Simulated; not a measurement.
Consider the ligand exchange at a B–C bond: `CB(F)C(O)S` + NH₃ → `CB(N)F` + `OCS`.

Computed with an electronic-structure code on PBE0-D4/def2-TZVP structures; ΔE is electronic, products minus reactants. CCSD(T)/CBS adds triple-zeta CCSD(T) − MP2 to the extrapolated MP2 energy (def2 sets, frozen cores). This one scheme is used for every species. DFT in def2-TZVPP. B3LYP here is the variant with VWN-RPA as its local correlation; programs differ in this. Each species was taken in one conformer, which may not be the lowest. Close contacts that the SMILES don't draw, and that count in the energies: S···B 2.43 Å in `CB(F)C(O)S`.

`CB(F)C(O)S`:

Cartesian coordinates in Å:
```
C -0.617 1.454 0.538
B -0.195 0.331 -0.460
F -0.100 0.620 -1.774
C 0.043 -1.173 -0.121
O -0.032 -2.101 -1.136
S 1.862 -0.744 0.269
H -0.546 1.158 1.586
H -1.663 1.717 0.341
H -0.032 2.365 0.391
H -0.372 -1.592 0.791
H -0.012 -1.629 -1.977
H 1.664 -0.406 1.552
```

NH₃:

Cartesian coordinates in Å:
```
N -0.049 -0.250 0.120
H 0.612 0.299 0.656
H 0.333 -0.348 -0.813
H -0.895 0.300 0.038
```

`CB(N)F`:

```xyz
9

C    -0.953    0.702    0.138
B     0.435    0.002    0.330
N     0.939   -0.996   -0.506
F     1.208    0.376    1.368
H    -1.576    0.556    1.026
H    -1.511    0.344   -0.729
H    -0.820    1.784    0.033
H     1.836   -1.425   -0.354
H     0.441   -1.343   -1.305
```

`OCS`:

```xyz
7

O     0.150    0.524    1.117
C     0.238   -0.279   -0.033
S    -0.066    0.696   -1.507
H     0.278   -0.039    1.887
H     1.247   -0.685   -0.177
H    -0.470   -1.113    0.000
H    -1.376    0.895   -1.287
```

Q: Is it downhill or uphill in electronic energy at CCSD(T)/CBS, and by how much? (Best estimate.)

A: Computed: Downhill: ΔE = -113.0 kJ/mol.

Q: What do these levels give: r2SCAN-D4, PBE0-D4, B3LYP-D4, B3LYP, MP2/def2-QZVPP, CCSD/CBS(def2)? (An estimate is asked.)

A: The calculation gave: r2SCAN-D4 -105.9, PBE0-D4 -108.9, B3LYP-D4 -113.2, B3LYP -122.6, MP2/def2-QZVPP -113.3, CCSD/CBS(def2) -119.6 kJ/mol.

Largest T1 diagnostic among the species: 0.013.

In def2-TZVPP, CCSD(T) changes the Hartree–Fock value by +31.5 kJ/mol (the triples alone add +6.7 kJ/mol) and MP2 changes it by +31.2 kJ/mol. From PBE to PBE0 (25 % exact exchange), in def2-TZVPP and without D4, ΔE moves by −8.2 kJ/mol.

Wall times of runs on species here (4 to 12 atoms): PBE0-D4/def2-TZVPP single point (4 runs), 0.46 to 3.4 s each on 2 to 4 threads; B3LYP-D4/def2-TZVPP single point (4 runs), 0.83 to 5.5 s each on 2 to 4 threads; CCSD(T)/def2-TZVPP single point (4 runs), 1.6 s to 4.4 min each on 2 to 4 threads, plus one NVIDIA H100 GPU for one of the runs; CCSD(T)/def2-QZVPP single point, 10 s on 2 threads; PBE0-D4/def2-TZVP relaxation (4 runs), 2.4 to 69 s each on 2 to 4 threads; PBE0-D4/def2-TZVP vibrational analysis (3 runs), 7.5 to 92 s each on 2 threads. They ran on various AMD EPYC and Intel Xeon processors. The hosts and some GPUs were shared, so the times are rough. The program was a development build.
